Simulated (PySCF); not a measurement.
Ranking problems on computed properties.

All species are isolated and taken at one optimised geometry, non-relativistic unless stated. Electronic properties by PySCF.

The conformers computed, where there is a choice (atom-mapped SMILES and torsion angles):
- `[F:1][C:2]([F:3])([F:4])[O:5][c:6]1[cH:7][cH:8][s:9][n:10]1`: F1–C2–O5–C6 180°, C2–O5–C6–C7 180°
- `[CH2:1]=[CH:2][C:3](=[O:4])[CH:5]=[CH2:6]`: C1–C2–C3–O4 0°, C2–C3–C5–C6 180°
- `[CH3:1][CH2:2][S:3][CH:4]([CH3:5])[CH3:6]`: C1–C2–S3–C4 83°, C2–S3–C4–C5 91°
- `[CH3:1][O:2][CH:3]=[C:4]1[CH:5]=[CH:6]1`: C1–O2–C3–C4 0°
- `[CH2:1]=[C:2]=[CH:3][C:4]([CH3:5])=[O:6]`: C2–C3–C4–C5 0°
- `[CH3:1][S:2][CH2:3][CH2:4]/[C:5]([Cl:6])=[CH:7]\[C:8]#[N:9]`: C1–S2–C3–C4 76°, S2–C3–C4–C5 180°, C3–C4–C5–Cl6 -80°
- `[CH3:1][CH2:2][C:3]([F:4])[F:5]`: C1–C2–C3–F4 -68°
- `[N:1]#[C:2][CH:3]([C:4]#[N:5])[C:6]([F:7])([F:8])[F:9]`: C2–C3–C6–F7 60°

Question: Rank by HOMO–LUMO gap, lowest first (CAM-B3LYP/def2-SVPD at GFN2-xTB geometries).
A. `FC(F)(F)Oc1ccsn1`
B. `C=C(F)Cl`
C. `COC=C1C=C1`
D. `C(C(C=C)=O)=C`
E. `CCSC(C)C`

Answer: C (7.18 eV), D (7.70 eV), A (8.74 eV), E (8.86 eV), B (9.98 eV).

Q: By how much do the two ends of that ranking differ?

A: By 2.80 eV, between `C=C(F)Cl` and `COC=C1C=C1`.

Question: Rank by dipole moment, lowest first (CAM-B3LYP/def2-SVPD at GFN2-xTB geometries).
A. `CCSC(C)C`
B. `C=CC(=O)C=C`
C. `C(Cl)(F)=C`
D. `c1(nscc1)OC(F)(F)F`
E. `F/C=C\Cl`

Answer: C (1.50 D), A (1.78 D), E (2.22 D), B (2.64 D), D (4.21 D).

Q: Give the two extremes of that set in atomic units.

A: `C=C(F)Cl`: 0.59 au; `FC(F)(F)Oc1ccsn1`: 1.66 au.

Question: Rank by lowest singlet excitation, lowest first (TDDFT CAM-B3LYP/def2-SVPD at GFN2-xTB geometries).
A. `O=C(C=C)C=C`
B. `Cc1nc(C#N)c(F)o1`
C. `C(/Cl)=C/F`
D. `CCSC(C)C`
E. `COC=C1C=C1`

Answer: A (3.41 eV), E (3.90 eV), D (5.37 eV), B (6.07 eV), C (6.43 eV).

Q: Give the two extremes of that set as wavelengths.

A: `C=CC(=O)C=C`: 364 nm; `F/C=C\Cl`: 193 nm.

Question: Rank by smallest rotational constant, lowest first (GFN2-xTB).
A. `C=C(F)Cl`
B. `C(C(C(F)(F)F)C#N)#N`
C. `CSCC/C(Cl)=C\C#N`
D. `Cc1nc(C#N)c(F)o1`
E. `C(=C)=CC(=O)C`
F. `F/C=C\Cl`
G. `CC[C](F)F` [radical]
H. `C(=C)C(=O)C=C`

Answer: C (0.489 GHz), D (0.920 GHz), B (1.110 GHz), E (1.831 GHz), H (1.890 GHz), F (3.017 GHz), G (3.194 GHz), A (3.445 GHz).

Question: Rank by electronic spatial extent ⟨r²⟩ about the centre of nuclear charge, lowest first (CAM-B3LYP/def2-SVPD at GFN2-xTB geometries).
A. `F/C=C\Cl`
B. `Cc1nc(C#N)c(F)o1`
C. `C=C(F)Cl`
D. `CCSC(C)C`
E. `C1C(=COC)C=1`
F. `FC(F)(F)Oc1ccsn1`
G. `C(=C)C(=O)C=C`

Answer: C (341 bohr²), A (372 bohr²), E (599 bohr²), G (638 bohr²), D (934 bohr²), B (1159 bohr²), F (1627 bohr²).

Question: Rank by HOMO energy, lowest first (CAM-B3LYP/def2-SVPD at GFN2-xTB geometries).
A. `FC(F)(F)Oc1ccsn1`
B. `COC=C1C=C1`
C. `CCSC(C)C`
D. `F/C=C\Cl`

Answer: A (-9.07 eV), D (-8.96 eV), C (-7.53 eV), B (-6.67 eV).

Q: By how much do the two ends of that ranking differ?

A: By 2.40 eV, between `COC=C1C=C1` and `FC(F)(F)Oc1ccsn1`.

Cost: 11 timed runs behind this (inputs of 6 to 18 atoms) took 6 s to 1.9 min of wall time each (median 45 s), on one thread of various Arm Neoverse and Intel Xeon processors (where recorded). Among them: TDDFT B3LYP/def2-SVPD (2 runs, 10 to 12 atoms), 12 to 51 s each; TDDFT CAM-B3LYP/def2-SVPD (7 runs, 6 to 18 atoms), 6 s to 1.9 min each. Each time covers all that its run computed. Some hosts were shared with other jobs, which can slow a run.
